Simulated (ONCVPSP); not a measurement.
# Scattering properties, ONCV potential for W (Z = 74)

* Element: tungsten
* Generator: ONCVPSP 4.0.1
* Type: optimised norm-conserving Vanderbilt (ONCV)
* Functional: LDA (Perdew-Zunger)
* Relativity: scalar-relativistic
* Frozen core: [Kr] 4d10 4f14
* Valence charge: 14
* Reference configuration: 5s2 5p6 5d4 6s1 6p1
* Partial waves: 5s+6s: rc 1.55 bohr, ncon 4, nbas 8, qcut 9.3 1/bohr, 2 projectors; 5p+6p: rc 2.25 bohr, ncon 4, nbas 7, qcut 6.2 1/bohr, 2 projectors; 5d: rc 1.78 bohr, ncon 3, nbas 6, qcut 6.2 1/bohr, 1 projector
* Local potential: polynomial inside 1.30 bohr (lpopt 5, dvloc0 0 Ha)
* Core correction: polynomial model core, fcfact 0.55

The phase is arctan(r·R′/R) of the radial function R(r), unwrapped; energies in Ha, scanned from -4 to 5 Ha. A pole is an energy at which the radial function vanishes at the test radius. The pseudo phase is shifted by a multiple of π to meet the all-electron one at the reference energy, and phase errors are pseudo minus all-electron; the curves can meet again beyond the range given. Levels narrower than the energy grid can be missing from the lists of poles.

| channel | radius (bohr) | reference energy (Ha) | poles, all-electron | poles, pseudo | unbroken range about the reference energy with phases within 0.05 rad | phase error 1 Ha above the reference energy (rad) |
| --- | --- | --- | --- | --- | --- | --- |
| s | 1.57 | -0.26 | -2.19 | -2.19 | the whole range | -0.000 |
| p | 2.28 | -0.08 | -1.52, 3.13 | -1.52, 3.06 | below 4.5 | -0.001 |
| d | 1.81 | -0.22 | 1.28 | 1.25 | below 2.7 | -0.003 |

Phases in the d channel:

```json
{"E (Ha)": "-3.98", "all-electron": "1.301", "pseudo": "1.300"}
{"E (Ha)": "-3.50", "all-electron": "1.272", "pseudo": "1.271"}
{"E (Ha)": "-3.02", "all-electron": "1.233", "pseudo": "1.232"}
{"E (Ha)": "-2.54", "all-electron": "1.177", "pseudo": "1.175"}
{"E (Ha)": "-2.06", "all-electron": "1.085", "pseudo": "1.083"}
{"E (Ha)": "-1.58", "all-electron": "0.915", "pseudo": "0.912"}
{"E (Ha)": "-1.10", "all-electron": "0.514", "pseudo": "0.510"}
{"E (Ha)": "-0.62", "all-electron": "-0.384", "pseudo": "-0.386"}
{"E (Ha)": "-0.14", "all-electron": "-1.071", "pseudo": "-1.071"}
{"E (Ha)": "0.34", "all-electron": "-1.347", "pseudo": "-1.348"}
{"E (Ha)": "0.82", "all-electron": "-1.484", "pseudo": "-1.488"}
{"E (Ha)": "1.30", "all-electron": "-1.573", "pseudo": "-1.579"}
{"E (Ha)": "1.78", "all-electron": "-1.645", "pseudo": "-1.656"}
{"E (Ha)": "2.26", "all-electron": "-1.714", "pseudo": "-1.737"}
{"E (Ha)": "2.74", "all-electron": "-1.798", "pseudo": "-1.846"}
{"E (Ha)": "3.22", "all-electron": "-1.921", "pseudo": "-2.047"}
{"E (Ha)": "3.70", "all-electron": "-2.155", "pseudo": "-2.595"}
{"E (Ha)": "4.18", "all-electron": "-2.743", "pseudo": "-3.736"}
{"E (Ha)": "4.66", "all-electron": "-3.711", "pseudo": "-4.262"}
```

Time and hardware: the ONCVPSP run behind this needed 3.7 s (wall time) on one thread (processor not recorded).
